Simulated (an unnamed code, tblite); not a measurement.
Forces on Cu(SPMe3)Me (C4H12CuPS) at its r2SCAN-D4/def2-SVP geometry. Charge 0, multiplicity 1.

The xTB rows come from tblite. No other spin state of charge 0 was run. Another isomer (singlet) lies 0.17 eV lower at PBE0-D4/def2-TZVP; other spin states weren't run for this one.

GFN1-xTB (tblite), largest force 1.72 eV/Å:

```xyz
19
positions Å, forces eV/Å
C     0.995    0.916    0.934    0.296    0.320    0.035
C     0.678   -1.724    2.098    0.069   -0.251    0.316
C     0.457   -1.377   -0.775    0.176   -0.195   -0.350
C    -1.507    2.047   -2.267    0.029    0.722   -0.983
Cu   -1.816    0.967   -0.725   -0.168   -0.807    1.133
P     0.017   -0.612    0.814   -1.689    0.207    0.252
S    -1.954   -0.348    1.080    1.097   -0.238   -0.025
H     2.075    0.696    0.910   -0.394    0.259    0.001
H     0.734    1.429    1.871    0.209   -0.071   -0.314
H     0.711    1.562    0.087    0.252   -0.077    0.308
H     1.760   -1.879    1.966   -0.390   -0.008    0.133
H     0.484   -1.282    3.086    0.143   -0.229   -0.235
H     0.154   -2.689    2.038    0.251    0.231    0.107
H     0.187   -0.667   -1.573    0.190   -0.339    0.111
H    -0.139   -2.293   -0.902    0.282    0.247   -0.078
H     1.533   -1.616   -0.814   -0.442    0.051   -0.154
H    -1.104    1.482   -3.130   -0.123    0.375    0.170
H    -0.810    2.888   -2.085   -0.247   -0.217   -0.276
H    -2.458    2.500   -2.611    0.459    0.019   -0.152
```

GFN2-xTB (tblite), largest force 0.95 eV/Å:

```
C 0.391 0.322 0.038
C 0.127 -0.244 0.288
C 0.263 -0.226 -0.371
C 0.086 0.262 -0.382
Cu -0.091 -0.509 0.710
P -0.864 0.341 -0.187
S 0.463 -0.086 -0.030
H -0.403 0.117 0.021
H 0.108 -0.155 -0.253
H 0.125 -0.173 0.237
H -0.394 0.069 0.031
H 0.050 -0.122 -0.297
H 0.147 0.290 0.010
H 0.116 -0.214 0.206
H 0.200 0.240 0.041
H -0.414 0.070 -0.014
H -0.136 0.384 0.195
H -0.269 -0.243 -0.271
H 0.495 -0.123 0.028
```

PBE-D4/def2-TZVP (unnamed code), largest force 0.41 eV/Å:

```
C 0.042 0.063 0.005
C 0.007 -0.041 0.053
C 0.021 -0.032 -0.066
C 0.035 0.236 -0.329
Cu -0.095 -0.099 0.162
P -0.118 0.006 0.027
S 0.110 0.047 -0.097
H -0.070 0.009 -0.001
H 0.035 -0.046 -0.066
H 0.045 -0.044 0.076
H -0.071 0.010 0.009
H 0.023 -0.023 -0.063
H 0.042 0.058 -0.004
H 0.038 -0.073 0.053
H 0.059 0.062 0.015
H -0.067 0.019 0.006
H -0.042 0.000 0.114
H -0.061 -0.094 0.043
H 0.067 -0.059 0.061
```

Wall times with 19 atoms in the input: PBE-D4/def2-TZVP single point in the unnamed code, 7.5 s on 4 threads, on Arm Neoverse V1. The times give a sense of scale. The hosts were shared, so the times are rough. The unnamed code was a development build.
